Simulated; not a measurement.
Results of a calculation; reference values are marked as such.
The francium ion Fr66+, 21 electrons, occupied as [Ar] 3d3 (the NIST ground configuration). Code: a radial shooting solver on a logarithmic mesh with Libxc functionals. Model: scalar-relativistic Kohn-Sham, PBE, spin-unpolarised, spherical densities, point nucleus.

Normalised radial functions P(r) = r R(r), r in bohr:

r	2p	4s
0.001475	0.0606	0.3987
0.002097	0.1069	0.4882
0.002982	0.1878	0.5786
0.00424	0.3268	0.6521
0.006029	0.5601	0.6770
0.008573	0.9363	0.6049
0.01219	1.5050	0.3790
0.01733	2.2811	-0.0344
0.02465	3.1723	-0.5741
0.03505	3.8980	-0.9896
0.04983	4.0151	-0.8470
0.07085	3.2229	0.1187
0.1007	1.8214	1.2826
0.1433	0.6287	1.0751
0.2037	0.1082	-0.9314
0.2896	0.0070	-2.2608
0.4118	0.0001	-1.3287
0.5856	0.0000	-0.2430
0.8327	0.0000	-0.0104

2p: eigenvalue -20640 eV, 0 radial nodes, <r> = 0.0567 bohr, 90 % of the charge inside 0.0926 bohr. 4s (empty): eigenvalue -4655.4 eV, 3 radial nodes at r = 0.0169, 0.0685, 0.176 bohr, <r> = 0.292 bohr, 90 % of the charge inside 0.411 bohr.

Cost: the calculation behind this took 0.09 s on one thread (processor not recorded).
